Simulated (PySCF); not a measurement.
**Finite-field polarisability of B⁺ (boron, charge +1)**

[He] 2s2, closed-shell 1S. Computed with PySCF 2.14 in ANO-RCC-VTZP (4s3p2d1f, 30 functions), with scalar relativity by spin-free X2C-1e. Frozen: 1s2. Energy changes in a uniform field (μhartree):

```
axis  F (au)        HF       MP2      CCSD   CCSD(T)
   x  0.0042  -100.522   -94.834   -84.853   -84.853
   x  0.0084  -402.105  -379.374  -339.481  -339.481
```

Q: Derive α along x at CCSD(T) from the two fields.

A: With ΔE = −αF²/2 − γF⁴/24, α = −(16 ΔE(F) − ΔE(2F))/(6F²) = 9.620 bohr³.

Q: And the mean polarisability at each level?

A: HF 11.40, MP2 10.75, CCSD 9.620, CCSD(T) 9.620 bohr³.

The basis has no added diffuse functions, which lowers α.
